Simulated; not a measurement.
Results of a calculation; reference values are marked as such.
Pu56+, 38 electrons, occupied as [Kr] 4d2. Code: a radial shooting solver on a logarithmic mesh with Libxc functionals. Model: Dirac Kohn-Sham, LB94 model potential, spin-unpolarised, spherical densities, finite nucleus; open shells fill j = l - 1/2 first; Fermi nuclear charge, rms radius 5.8948 fm.

Unscreened Slater integrals over Kohn-Sham orbitals (hartree). Large and small components are both included. Empty in this configuration: 4d5/2.

| integral | value |
|---|---|
| F0(4d3/2,4d3/2) | 3.0821 |
| F2(4d3/2,4d3/2) | 1.5514 |
| F0(4d3/2,4p3/2) | 3.0001 |
| F2(4d3/2,4p3/2) | 1.5095 |
| G1(4d3/2,4p3/2) | 1.8039 |
| G3(4d3/2,4p3/2) | 1.1700 |
| F0(4d3/2,4p1/2) | 3.1447 |
| G1(4d3/2,4p1/2) | 2.0035 |
| F0(4d3/2,4s1/2) | 3.1140 |
| G2(4d3/2,4s1/2) | 1.5242 |
| F0(4d3/2,4d5/2) | 3.0432 |
| F2(4d3/2,4d5/2) | 1.5341 |
| G2(4d3/2,4d5/2) | 1.5190 |
| G4(4d3/2,4d5/2) | 1.0364 |
| F0(4p3/2,4p3/2) | 2.9375 |
| F2(4p3/2,4p3/2) | 1.5136 |
| F0(4p3/2,4p1/2) | 3.0658 |
| G2(4p3/2,4p1/2) | 1.4815 |
| F0(4p3/2,4s1/2) | 3.0388 |
| G1(4p3/2,4s1/2) | 1.9840 |
| F0(4p3/2,4d5/2) | 2.9656 |
| F2(4p3/2,4d5/2) | 1.5015 |
| G1(4p3/2,4d5/2) | 1.8307 |
| G3(4p3/2,4d5/2) | 1.1822 |
| F0(4p1/2,4p1/2) | 3.2237 |
| F0(4p1/2,4s1/2) | 3.1886 |
| G1(4p1/2,4s1/2) | 2.0981 |
| F0(4p1/2,4d5/2) | 3.1029 |
| G3(4p1/2,4d5/2) | 1.2438 |
| F0(4s1/2,4s1/2) | 3.1581 |
| F0(4s1/2,4d5/2) | 3.0742 |
| G2(4s1/2,4d5/2) | 1.5129 |
| F0(4d5/2,4d5/2) | 3.0064 |
| F2(4d5/2,4d5/2) | 1.5207 |
| F4(4d5/2,4d5/2) | 1.0369 |

Cost: the calculation behind this took 0.1 s (wall time) on one thread (processor not recorded).
